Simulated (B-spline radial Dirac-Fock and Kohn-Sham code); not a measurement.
Two-hole binding energies of Cf⁶⁺

System: californium as Cf⁶⁺, 1s2 2s2 2p6 3s2 3p6 3d10 4s2 4p6 4d10 4f14 5s2 5p6 5d10 5f6 6s2 6p6.

Input of the calculation (task.json; shells as n, l, electrons):

```json
{"items": [{
  "Z": 98,
  "q": 6,
  "cfg": [[1, 0, 2], [2, 0, 2], [2, 1, 6], [3, 0, 2], [3, 1, 6], [3, 2, 10], [4, 0, 2], [4, 1, 6], [4, 2, 10], [4, 3, 14], [5, 0, 2], [5, 1, 6], [5, 2, 10], [5, 3, 6], [6, 0, 2], [6, 1, 6]],
  "A": 251,
  "rrms": 5.8435,
  "do": ["binding", "quiet", "double"]
}]}
```

Command: `python xray_run.py task.json out`

Calculated with a radial finite-basis atomic code, using ΔSCF Dirac-Fock with Breit, self-energy and vacuum polarisation, finite nucleus, configuration average. U is the two-hole binding energy less the two single-hole energies, the effective repulsion of the holes after relaxation. Each two-hole energy is an average over J within one jj subconfiguration.

```csv
holes,E(a) (eV),E(b) (eV),E(ab) (eV),U (eV)
1s⁻¹ 2p3/2⁻¹,135031.6,20003.7,155526.7,491.4
2s⁻²,26117.6,26117.6,52600.4,365.3
2s⁻¹ 2p1/2⁻¹,26117.6,25205.5,51679.1,356.1
2p1/2⁻²,25205.5,25205.5,50901.9,490.9
2p1/2⁻¹ 3s⁻¹,25205.5,6868.0,32227.6,154.1
2s⁻¹ 3p3/2⁻¹,26117.6,5225.6,31481.0,137.7
2s⁻¹ 3d5/2⁻¹,26117.6,4348.7,?,?
2p3/2⁻¹ 3p1/2⁻¹,20003.7,6453.8,26618.6,161.1
2p3/2⁻¹ 3d3/2⁻¹,20003.7,4585.4,24747.0,157.9
2p3/2⁻¹ 3d5/2⁻¹,20003.7,4348.7,24496.9,144.5
3p1/2⁻²,6453.8,6453.8,13030.5,123.0
3p1/2⁻¹ 3p3/2⁻¹,6453.8,5225.6,11781.8,102.4
5d3/2⁻²,234.3,234.3,492.3,23.7
5d5/2⁻²,221.4,221.4,466.2,23.3
```

Question: Give the missing two-hole energy and U.

Answer: E(ab) = 30613.3 eV and U = 147.1 eV.

Run: 92 s of CPU time on 1 thread of Neoverse-N1 (shared host), peak memory 0.63 GiB.
